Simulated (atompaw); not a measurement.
What the settings do to the PAW (atompaw) potential of Np (Z = 93)

Base potential:

| Property | Result |
| --- | --- |
| Element | neptunium (Np) |
| Generator | atompaw 4.2.0.5 |
| Type | PAW |
| Functional | PBE |
| Relativity | scalar-relativistic |
| Frozen core | [Xe] 4f14 5d10 |
| Valence charge | 15 |
| Reference configuration | 5f4 6s2 6p6 6d1 7s1.75 7p0.25 |
| Partial waves | 6s (bound); 7s (bound); 6p (bound); 7p (bound); 6d (bound); 6d channel at 1.15 Ry; 5f (bound); 5f channel at 0.05 Ry |
| Local potential | troulliermartins scheme with l = 4 at 1 Ry, radius 2.20 bohr |
| Core correction | smooth core density matched at 2.10 bohr |
| Augmentation charge | sinc compensation charge, radius 2.55 bohr; PAW radius 3.00 bohr; waves and projectors: bloechl |

Cutoffs, loose and tight: the cutoffs (Ry, on a coarse ladder) from which the occupation-weighted sum of valence levels, in a spherical-Bessel basis at the reference potential, stays within 10 and 1 mRy of its value at 400 Ry. They see the waves, projectors and local potential, not the compensation charge or the core. A dash means not determined.

A true bound ghost makes a file unfit for plane-wave use even where its test errors are small: the radial tests pick states by their node count and pass the ghost by.

```csv
change,outcome,"cutoff, loose","cutoff, tight",bound ghosts
base,"generated, no UPF (negative core plus compensation charge)",55 Ry,70 Ry,s
core correction smooth core density matched at 1.58 bohr,"generated, no UPF (negative core plus compensation charge)",55 Ry,70 Ry,s
"augmentation gaussian compensation charge, radius 2.55 bohr; PAW radius 3.00 bohr; waves and projectors: bloechl","generated, no UPF (negative core plus compensation charge)",55 Ry,70 Ry,s
"all radii scaled by about 0.90 (s 2.16, p 2.58, d 2.70, f 2.70 bohr); local potential troulliermartins scheme with l = 4 at 1 Ry, radius 1.98 bohr; augmentation sinc compensation charge, radius 2.30 bohr; PAW radius 2.70 bohr; waves and projectors: bloechl; core correction smooth core density matched at 1.90 bohr","generated, no UPF (negative core plus compensation charge)",70 Ry,90 Ry,s
"waves 6s (bound): rc 2.40 bohr; 7s (bound): rc 3.00 bohr; 6p (bound): rc 2.85 bohr; 7p (bound): rc 2.75 bohr; 6d (bound): rc 3.00 bohr; 6d channel at 1.15 Ry: rc 3.00 bohr; 5f (bound): rc 3.00 bohr; 5f channel at 0.05 Ry: rc 1.45 bohr; augmentation sinc compensation charge, radius 2.55 bohr; PAW radius 3.00 bohr; waves and projectors: custom polynom gramschmidtortho",failed: atompaw: The overlap operator has at least one negative eigenvalue!,–,–,–
reference 5f4 6s2 6p6 6d1 7s1 7p1,"generated, no UPF (negative core plus compensation charge)",55 Ry,70 Ry,s
functional PBEsol,"generated, no UPF (negative core plus compensation charge)",55 Ry,70 Ry,s
"augmentation sinc compensation charge, radius 2.22 bohr; PAW radius 3.00 bohr; waves and projectors: bloechl","generated, no UPF (negative core plus compensation charge)",55 Ry,70 Ry,s
"waves 6s (bound): rc 2.40 bohr; 7s (bound): rc 3.00 bohr; 6p (bound): rc 2.85 bohr; 7p (bound): rc 2.75 bohr; 6d (bound): rc 3.00 bohr; 6d channel at 1.15 Ry: rc 3.00 bohr; 5f (bound): rc 3.00 bohr; 5f channel at 0.05 Ry: rc 1.45 bohr; augmentation sinc compensation charge, radius 2.55 bohr; PAW radius 3.00 bohr; waves and projectors: custom rrkj gramschmidtortho",failed: atompaw: The overlap operator has at least one negative eigenvalue!,–,–,–
wave 6d channel at 1.15 Ry becomes 6d channel at 0.02 Ry,failed: atompaw: The overlap operator has at least one negative eigenvalue!,–,–,–
```

**Question.** What comes out with this change to the base: local potential troulliermartins scheme with l = 4 at 1 Ry, radius 2.60 bohr?

**Answer.** outcome: generated; cutoff, loose: 35 Ry; cutoff, tight: 45 Ry; bound ghosts: none.

**Question.** What comes out with this change to the base: core [Rn], valence charge 7; reference 5f3.5 6d1.5 7s2 7p0; waves now 7s (bound); 7s channel at 0.65 Ry; 7p (bound); 7p channel at 1 Ry; 6d (bound); 6d channel at 1.2 Ry; 5f (bound); 5f channel at 0.05 Ry; local potential troulliermartins scheme with l = 4 at 1 Ry, radius 2.85 bohr; core correction smooth core density matched at 1.85 bohr; augmentation sinc compensation charge, radius 2.85 bohr; PAW radius 3.00 bohr; waves and projectors: bloechl?

**Answer.** outcome: generated; cutoff, loose: 30 Ry; cutoff, tight: 35 Ry; bound ghosts: s, p.

**Question.** What comes out with this change to the base: local potential bessel scheme, radius 2.20 bohr?

**Answer.** outcome: generated; cutoff, loose: 25 Ry; cutoff, tight: 35 Ry; bound ghosts: none.

Run times: 13 timed runs behind this (3 unconverged or failed) lasted 15 to 16 s of wall time each (median 15 s), on one thread (processor not recorded).
